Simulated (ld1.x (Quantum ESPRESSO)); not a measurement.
**Cutoff test, C (Z = 6), PAW**

- Element: C (Z = 6)
- Generator: ld1.x (Quantum ESPRESSO) 7.5
- Type: PAW
- Functional: PBE
- Relativity: non-relativistic
- Frozen core: [He]
- Valence charge: 4
- Reference configuration: 2s2 2p2
- Partial waves: 2s (bound): rcut 1.35, rcutus 1.50 bohr; 2s channel at 1.1 Ry: rcut 1.35, rcutus 1.50 bohr; 2p (bound): rcut 1.95, rcutus 2.15 bohr; 2p channel at 1.6 Ry: rcut 1.95, rcutus 2.15 bohr; 3d channel at -0.1 Ry: rcut 1.30, rcutus 1.38 bohr; 3d channel at 1.35 Ry: rcut 1.30, rcutus 1.38 bohr
- Local potential: all-electron potential smoothed inside 1.90 bohr (lloc = -1)
- Core correction: Bessel-smoothed model core inside 0.75 bohr
- Augmentation charge: BESSEL, radius 1.35 bohr

The pseudo-atom Hamiltonian at the reference potential is diagonalised in spherical Bessel functions j_l(qr) that vanish at 20 bohr, with q² up to the cutoff. All-electron valence levels (Ry): 2s -1.0098, 2p -0.3887.

Q: How do the lowest levels (Ry) of each channel move with the cutoff, and are there ghosts?

A:

```
cutoff (Ry)     s #1     p #1    d #1    d #2    f #1    f #2  Σ f·Δε (mRy)
          8  -1.0023  -0.3643  0.0727  0.1712  0.1172  0.2522          64.0
         10  -1.0065  -0.3785  0.0727  0.1712  0.1172  0.2522          27.2
         12  -1.0083  -0.3850  0.0727  0.1712  0.1172  0.2522          10.6
         18  -1.0095  -0.3886  0.0727  0.1711  0.1172  0.2522           0.9
         21  -1.0097  -0.3886  0.0727  0.1711  0.1172  0.2522           0.6
         25  -1.0097  -0.3886  0.0727  0.1711  0.1172  0.2522           0.4
        400  -1.0098  -0.3887  0.0727  0.1711  0.1172  0.2522           0.0
```

Result: no extra level below or beside the all-electron valence levels (s, p, d, f tested); 10 mRy is reached at 15 Ry and 1 mRy at 18 Ry.

Timing: the calculation behind this took 1.3 s (wall time) on one thread (processor not recorded).
